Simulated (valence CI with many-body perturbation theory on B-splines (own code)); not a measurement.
# E1 transitions of Ds104+

Level of theory: configuration interaction combined with many-body perturbation theory (CI+MBPT): four valence electrons over a frozen Dirac-Fock core [He], radial functions for each j: 11 s, 11 p, 9 d, 7 f, 5 g, 2 h, 1 i, with the one-electron correlation potential Σ1, the two-electron term Σ2, the three-electron term Σ3, Breit, model QED; selected CI, second order for the rest (own B-spline code, finite nucleus).

No measured spectrum was set against this ion. As an estimate, large intervals hold to a few tenths of a per cent, small ones and those within an open d or f shell to about a per cent. Among the levels kept, up to 260 cm⁻¹ of a level comes from second order outside the variational space, and about a tenth of that is noise between levels of different J, which matters for small intervals.

Lines 51 to 100 of 207 in falling wavelength, among levels below 305310 × 10³ cm⁻¹, chosen from the strongest by gf and those to the six lowest levels. Wavelengths and rates use the calculated energies. Electric multipoles are in the length gauge, E1 and E2 with the static RPA response of the core. Weak lines are less certain than strong ones. Lines between different terms over intervals too small for the method are left out, as are lines whose strength nearly cancels. The highest levels of a list are the least certain.

Levels are named by their leading jj configuration (3d3/2^4 stands for four electrons in 3d with j = 3/2), which in mixed levels can hold well under half, so a name can repeat and another be missing. Letters in brackets count levels of one name in rising energy.

| λ vac (nm) | Upper | Lower | A (s⁻¹) | S (a.u.) with core polarisation | S without |
| --- | --- | --- | --- | --- | --- |
| 1.784 | (2p1/2^2 2p3/2^2) J=0 | (2s 2p1/2 2p3/2^2) J=1 [b] | 3.04e+11 | 8.52e-04 | 8.53e-04 |
| 1.772 | (2p1/2^2 2p3/2^2) J=0 | (2s 2p1/2 2p3/2^2) J=1 [a] | 1.58e+10 | 4.35e-05 | 4.35e-05 |
| 1.767 | (2s 2p1/2^2 2p3/2) J=1 | (2s^2 2p1/2 2p3/2) J=2 | 1.12e+11 | 9.17e-04 | 9.18e-04 |
| 1.743 | (2s 2p1/2^2 2p3/2) J=1 | (2s^2 2p1/2 2p3/2) J=1 | 2.33e+10 | 1.83e-04 | 1.83e-04 |
| 1.699 | (2s 2p1/2^2 3d5/2) J=3 | (2s 2p1/2^2 3p3/2) J=2 | 1.36e+12 | 2.30e-02 | 2.30e-02 |
| 1.682 | (2s 2p1/2^2 3d5/2) J=2 | (2s 2p1/2^2 3p3/2) J=1 | 1.33e+12 | 1.56e-02 | 1.56e-02 |
| 1.677 | (2s^2 2p1/2 3d5/2) J=2 | (2s^2 2p1/2 3p3/2) J=1 | 1.36e+12 | 1.58e-02 | 1.58e-02 |
| 1.670 | (2s^2 2p1/2 3d5/2) J=3 | (2s^2 2p1/2 3p3/2) J=2 | 1.47e+12 | 2.37e-02 | 2.37e-02 |
| 1.670 | (2s^2 2p1/2 3d5/2) J=2 | (2s^2 2p1/2 3p3/2) J=2 | 1.66e+11 | 1.91e-03 | 1.91e-03 |
| 1.645 | (2s 2p1/2^2 3d5/2) J=2 | (2s 2p1/2^2 3p3/2) J=2 | 1.61e+11 | 1.77e-03 | 1.77e-03 |
| 1.609 | (2p1/2^2 2p3/2^2) J=2 | (2s 2p1/2 2p3/2^2) J=3 | 2.02e+11 | 2.08e-03 | 2.08e-03 |
| 1.535 | (2p1/2^2 2p3/2^2) J=2 | (2s 2p1/2 2p3/2^2) J=2 [a] | 5.56e+10 | 4.97e-04 | 4.97e-04 |
| 1.084 | (2s 2p1/2^2 3d5/2) J=2 | (2s^2 2p1/2 3d3/2) J=1 | 8.10e+09 | 2.54e-05 | 2.54e-05 |
| 1.081 | (2s 2p1/2^2 3d5/2) J=3 | (2s^2 2p1/2 3d3/2) J=2 | 6.03e+08 | 2.63e-06 | 2.63e-06 |
| 1.059 | (2s 2p1/2^2 3d5/2) J=2 | (2s^2 2p1/2 3d3/2) J=2 | 7.64e+07 | 2.24e-07 | 2.24e-07 |
| 0.4969 | (2s^2 2p1/2 3p3/2) J=1 | (2s 2p1/2^2 3p1/2) J=0 | 1.43e+11 | 2.59e-05 | 2.59e-05 |
| 0.4959 | (2s^2 2p1/2 3p3/2) J=2 | (2s 2p1/2^2 3p1/2) J=1 | 4.90e+10 | 1.48e-05 | 1.48e-05 |
| 0.4952 | (2s^2 2p1/2 3p3/2) J=1 | (2s 2p1/2^2 3p1/2) J=1 | 3.68e+10 | 6.61e-06 | 6.61e-06 |
| 0.4570 | (2s^2 2p1/2 3d3/2) J=1 | (2s 2p1/2^2 3s) J=0 | 1.15e+12 | 1.63e-04 | 1.63e-04 |
| 0.4472 | (2s^2 2p1/2 3d3/2) J=2 | (2s 2p1/2^2 3s) J=1 | 1.80e+10 | 3.98e-06 | 3.98e-06 |
| 0.4429 | (2s^2 2p1/2 3d3/2) J=1 | (2s 2p1/2^2 3s) J=1 | 1.77e+11 | 2.27e-05 | 2.27e-05 |
| 0.4052 | (2s^2 2p1/2 3d3/2) J=1 | (2s^2 2p1/2 3p1/2) J=0 | 5.02e+13 | 4.95e-03 | 4.95e-03 |
| 0.3975 | (2s 2p1/2^2 3p3/2) J=1 | (2s 2p1/2^2 3s) J=0 | 7.39e+13 | 6.87e-03 | 6.87e-03 |
| 0.3968 | (2s 2p1/2^2 3d3/2) J=1 | (2s 2p1/2^2 3p1/2) J=0 | 5.55e+13 | 5.14e-03 | 5.14e-03 |
| 0.3957 | (2s 2p1/2^2 3d3/2) J=1 | (2s 2p1/2^2 3p1/2) J=1 | 2.83e+13 | 2.60e-03 | 2.60e-03 |
| 0.3955 | (2s 2p1/2^2 3d3/2) J=2 | (2s 2p1/2^2 3p1/2) J=1 | 8.32e+13 | 1.27e-02 | 1.27e-02 |
| 0.3937 | (2s^2 2p1/2 3d3/2) J=2 | (2s^2 2p1/2 3p1/2) J=1 | 8.41e+13 | 1.27e-02 | 1.27e-02 |
| 0.3903 | (2s^2 2p1/2 3d3/2) J=1 | (2s^2 2p1/2 3p1/2) J=1 | 2.95e+13 | 2.60e-03 | 2.60e-03 |
| 0.3891 | (2s^2 2p1/2 3p3/2) J=2 | (2s^2 2p1/2 3s) J=1 | 1.21e+14 | 1.75e-02 | 1.75e-02 |
| 0.3887 | (2s^2 2p1/2 3p3/2) J=1 | (2s^2 2p1/2 3s) J=1 | 4.09e+13 | 3.56e-03 | 3.56e-03 |
| 0.3887 | (2s 2p1/2^2 3p3/2) J=2 | (2s 2p1/2^2 3s) J=1 | 1.21e+14 | 1.75e-02 | 1.75e-02 |
| 0.3885 | (2s^2 2p1/2 3p3/2) J=1 | (2s^2 2p1/2 3s) J=0 | 8.12e+13 | 7.05e-03 | 7.05e-03 |
| 0.3867 | (2s 2p1/2^2 3p3/2) J=1 | (2s 2p1/2^2 3s) J=1 | 4.16e+13 | 3.56e-03 | 3.56e-03 |
| 0.3637 | (2s^2 2p1/2 3d5/2) J=2 | (2s 2p1/2^2 3s) J=1 | 5.36e+11 | 6.36e-05 | 6.36e-05 |
| 0.3577 | (2s 2p1/2^2 3p3/2) J=1 | (2s^2 2p1/2 3p1/2) J=0 | 3.30e+12 | 2.24e-04 | 2.24e-04 |
| 0.3476 | (2s 2p1/2^2 3p3/2) J=2 | (2s^2 2p1/2 3p1/2) J=1 | 5.42e+10 | 5.62e-06 | 5.62e-06 |
| 0.3460 | (2s 2p1/2^2 3p3/2) J=1 | (2s^2 2p1/2 3p1/2) J=1 | 2.43e+11 | 1.49e-05 | 1.49e-05 |
| 0.3282 | (2s 2p1/2^2 3d5/2) J=2 | (2s 2p1/2^2 3p1/2) J=1 | 5.91e+10 | 5.16e-06 | 5.16e-06 |
| 0.3246 | (2s 2p1/2^2 3d3/2) J=1 | (2s^2 2p1/2 3s) J=1 | 3.48e+10 | 1.76e-06 | 1.76e-06 |
| 0.3245 | (2s 2p1/2^2 3d3/2) J=2 | (2s^2 2p1/2 3s) J=1 | 1.13e+11 | 9.52e-06 | 9.52e-06 |
| 0.3245 | (2s 2p1/2^2 3d3/2) J=1 | (2s^2 2p1/2 3s) J=0 | 1.83e+11 | 9.25e-06 | 9.25e-06 |
| 0.2778 | (2s 2p1/2^2 3d5/2) J=2 | (2s^2 2p1/2 3s) J=1 | 1.69e+10 | 8.96e-07 | 8.96e-07 |
| 0.1578 | (2s 2p1/2^2 3p1/2) J=1 | (2p1/2^2 2p3/2^2) J=0 | 1.13e+10 | 6.57e-08 | 6.57e-08 |
| 0.1554 | (2s 2p1/2^2 3p1/2) J=1 | (2p1/2^2 2p3/2^2) J=2 | 1.40e+10 | 7.77e-08 | 7.77e-08 |
| 0.1548 | (2s^2 2p1/2 3p1/2) J=1 | (2s 2p1/2 2p3/2^2) J=1 [b] | 1.40e+10 | 7.69e-08 | 7.69e-08 |
| 0.1546 | (2s^2 2p1/2 3p1/2) J=1 | (2s 2p1/2 2p3/2^2) J=2 [b] | 1.75e+10 | 9.56e-08 | 9.56e-08 |
| 0.1540 | (2s^2 2p1/2 3p1/2) J=1 | (2s 2p1/2 2p3/2^2) J=0 | 6.01e+09 | 3.25e-08 | 3.25e-08 |
| 0.1525 | (2s^2 2p1/2 3p1/2) J=0 | (2s 2p1/2 2p3/2^2) J=1 [b] | 8.34e+09 | 1.46e-08 | 1.46e-08 |
| 0.1525 | (2s^2 2p1/2 3p1/2) J=0 | (2s 2p1/2 2p3/2^2) J=1 [a] | 3.14e+10 | 5.48e-08 | 5.48e-08 |
| 0.1463 | (2s 2p1/2^2 3s) J=0 | (2s 2p1/2 2p3/2^2) J=1 [b] | 6.92e+09 | 1.07e-08 | 1.07e-08 |

Timing: the calculation behind this needed 3.1 min of wall time on one thread of Arm Neoverse V1. The host was shared with other jobs.
